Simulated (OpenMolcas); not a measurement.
A calculation on At4+.

| Item | Value |
| --- | --- |
| Program | OpenMolcas 26.06 |
| Method | SS-CASPT2, IPEA 0.25 Eh, imaginary shift 0.1 Eh (closed shells correlated: 5d) |
| Basis | ANO-RCC-VTZP [8s7p5d3f2g] |
| Scalar Hamiltonian | DKH2, point nucleus |
| Active space | 3 electrons in 8 orbitals (6s 6p 7s 7p) |
| State averaging | 2S+1 = 4 odd, 1 root; 2S+1 = 2 odd, 11 roots; 2S+1 = 4 even, 3 roots; 2S+1 = 2 even, 6 roots |
| Spin-orbit coupling | state interaction with AMFI integrals over the reference wave functions, term energies averaged over their components |

(1) Which level of the active space comes out lowest?

(2) How high does 6s 6p2 4P 3/2 lie?

(3) How high does 6s 6p2 4P 1/2 lie?

(4) How high does 6s2 6p 2P* 3/2 lie?

## Answers

(1) 6s2 6p 2P* 1/2, with 100 % of that term.

(2) 118860 cm-1 above the lowest level.

(3) 104730 cm-1 above the lowest level.

(4) 32100 cm-1 above the lowest level.

Over all roots computed the reference weight is 0.82 to 0.94; the roots of lowest weight are the least certain, and an intruder state may touch them. The run also gave levels led by 6s2 7p, which use shells meant for correlation; these and all levels above them are left out. Terms of s pⁿ other than that of highest spin mix with s² pⁿ⁻² d, which this space lacks; all of them can be thousands of cm-1 off, and some have no real level of that name. Spin-orbit splittings of 6p shells tend to come out small when the coupling is added on scalar orbitals. Levels of configurations outside the active space are missing.

* marks odd parity.

The OpenMolcas run behind this took 10 s of wall time on one thread (processor not recorded).
